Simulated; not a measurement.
Numerical settings for the protactinium ion Pa+, [Rn] 5f2 7s2. Method: Dirac Kohn-Sham, LDA (Slater exchange, Perdew-Wang correlation), spin-unpolarised, spherical densities, point nucleus; open shells are shared between the two j in proportion to 2j + 1; computed with a radial shooting solver on a logarithmic mesh with Libxc functionals. The defaults (mesh step 0.008 in ln r, mesh end at 40 bohr or more with all orbitals vanishing there, Anderson mixing 0.5 over 9 steps, residual threshold near 1e-9 with the energy settled to 1e-9 hartree or 1e-11 of itself, here a cap of 67 iterations) give E = -27288.015 hartree and 5f7/2 at -9.257 eV in 14 iterations. Run on one thread of a shared host, so times are rough (Arm Neoverse N1): 0.29 s of CPU time, 0.29 s wall, 14 iterations on 2686 mesh points. Changes against that run (0 stands for a change within the tolerance of the run):

| setting | iterations | converged | E (mhartree) | e(5f7/2) (meV) | CPU (s) |
|---|---|---|---|---|---|
| mesh step in ln r 0.02 | 14 | yes | +0.00207 | 0 | 0.13 |
| mesh step in ln r 0.2 | 4 | no | diverged | - | 0.02 |
| mesh step in ln r 0.12 | 4 | no | diverged | - | 0.02 |
| mesh end (bohr) 3 | 14 | level above zero | +4.51e+03 | +2.06e+04 | 0.21 |
| mesh end (bohr) 2 | 13 | level above zero | +3.12e+04 | +7.44e+04 | 0.19 |
| residual threshold 0.1 | 9 | yes | 0 | +2.82 | 0.22 |
| residual threshold 1e-05 | 10 | yes | 0 | +0.331 | 0.24 |
| mixing 0.2 | 18 | yes | 0 | 0 | 0.35 |
| linear mixing, mixing 0.8 | 67 | no | 0 | 0 | 1 |
| linear mixing, mixing 0.05 | 67 | no | +0.644 | -75.9 | 1.1 |
| mixing history 20 | 19 | yes | 0 | 0 | 0.34 |
| iteration cap 3 | 3 | no | +27.9 | +179 | 0.09 |

Settled on a wrong energy, with an occupied level pushed above zero by the early mesh end: mesh end (bohr) 3 (+4.51 hartree); mesh end (bohr) 2 (+31.2 hartree). Apart from these: no run marked as converged misses the energy by more than 1 mhartree. A mesh that ends early acts as a hard wall.
